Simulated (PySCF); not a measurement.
# Pa⁸¹⁺ (protactinium, charge +81): Hartree-Fock from Schrödinger to Dirac-Coulomb-Breit

Occupied: 1s1/2, 2s1/2, 2p1/2, 2p3/2. Hartree-Fock calculated with PySCF 2.14 in an even-tempered Gaussian basis (18 s from 25 bohr⁻², ratio 2.3; 16 p from 30 bohr⁻², ratio 2.3), Gaussian nucleus throughout. NR is non-relativistic, sf-X2C the spin-free one-electron X2C Hamiltonian, X2C adds the bare one-electron spin-orbit term, X2C-SNSO screens it by Boettger's factors, DC is four-component Dirac-Coulomb, and the Gaunt and Breit terms are added at first order (total energies over the DC spinors, levels after relaxing the spinors in that mean field). QED terms are absent. Levels marked empty are virtual spinors of this ion.

```tsv
level (eV)	NR	sf-X2C	X2C	X2C-SNSO
1s1/2	-106817.6	-121687.8	-121630.6	-121633.4
2s1/2	-24712.5	-29118.4	-29104.0	-29104.7
2p1/2	-24236.1	-25673.8	-28515.9	-28433.9
2p3/2	-24236.1	-25673.8	-24672.8	-24693.1
3s1/2 (empty)	-10447.6	-11856.0	-11853.4	-11853.5
3p1/2 (empty)	-10283.2	-10875.0	-11648.9	-11627.1
3p3/2 (empty)	-10283.2	-10875.0	-10594.8	-10600.5
```

Problem. Where do the four-component calculations put these levels?

Solution. 1s1/2: DC -121816.3, DC+Gaunt -121342.9, DC+Breit -121373.1; 2s1/2: DC -29135.0, DC+Gaunt -29079.3, DC+Breit -29083.6; 2p1/2: DC -28463.1, DC+Gaunt -28365.9, DC+Breit -28374.5; 2p3/2: DC -24711.5, DC+Gaunt -24652.8, DC+Breit -24661.6; 3s1/2 (empty): DC -11860.9, DC+Gaunt -11845.7, DC+Breit -11847.7; 3p1/2 (empty): DC -11634.9, DC+Gaunt -11609.6, DC+Breit -11612.7; 3p3/2 (empty): DC -10604.5, DC+Gaunt -10589.1, DC+Breit -10592.3 (eV).

```tsv
Hamiltonian	E (hartree)	E − E(DC) (hartree)	CPU seconds
NR	-15778.2115	1930.7285	0.42
sf-X2C	-17635.8547	73.0853	0.29
X2C	-17699.7863	9.1537	0.28
X2C-SNSO	-17696.6294	12.3106	0.28
DC	-17708.9400	0.0000	16
DC+Gaunt	-17680.4020	28.5380	28
DC+Breit	-17682.7854	26.1546	84
```

Weight of the small component: 1s1/2 0.124, 2s1/2 0.0300, 2p1/2 0.0299, 2p3/2 0.0257, 3s1/2 0.0119, 3p1/2 0.0118, 3p3/2 0.0107.

Koopmans' value for the highest occupied level at DC+Breit: 24661.6 eV, against an ionisation energy of 24660 ± 160 eV (theoretical estimate listed by NIST; NIST Atomic Spectra Database, ionization energies); the former lacks relaxation, correlation, QED and recoil.

The whole ladder took 130 s of wall time on 1 thread of Intel(R) Xeon(R) Platinum 8488C (shared host), launched as `OMP_NUM_THREADS=1 python relrun2.py TASK.json OUT` (a driver that calls PySCF for each Hamiltonian).
